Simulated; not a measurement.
Al, 13 electrons, occupied as [Ne] 3s2 3p1.

Calculated with a radial shooting solver on a logarithmic mesh with Libxc functionals: scalar-relativistic Kohn-Sham, PBE, spin-polarised, spherical densities, finite nucleus; open shells are filled with parallel spins first; Fermi nuclear charge, rms radius 3.061 fm.

Energy parts (eV):
part                      energy
total                  -6603.976
kinetic                 6616.018
electron-nucleus      -15793.811
Hartree                 3075.623
exchange-correlation    -501.805

Orbitals (lengths in bohr, moments of r in powers of bohr):
| orbital | occ. | eigenvalue (eV) | <r^4> | <r^2> |
|---|---|---|---|---|
| 1s up | 1 | -1511.076 | 0.0009830 | 0.01946 |
| 1s down | 1 | -1511.031 | 0.0009828 | 0.01946 |
| 2s up | 1 | -108.1069 | 0.4161 | 0.4701 |
| 2s down | 1 | -108.0518 | 0.4158 | 0.4701 |
| 2p up | 3 | -69.5924 | 0.4941 | 0.4633 |
| 2p down | 3 | -69.5220 | 0.4927 | 0.4631 |
| 3s up | 1 | -8.0458 | 99.03 | 7.571 |
| 3s down | 1 | -7.2816 | 99.28 | 7.521 |
| 3p up | 1 | -3.0102 | 374.6 | 13.89 |
| 3p down | 0 | -2.2234 | 424.0 | 14.58 |

The highest occupied level is 3p up at -3.010 eV. The electron density at the nucleus is 1506 e/bohr^3 (large components only). The density falls to 0.001 e/bohr^3 at r = 4.54 bohr.

The run behind this took 0.11 s of wall time on one thread (processor not recorded).
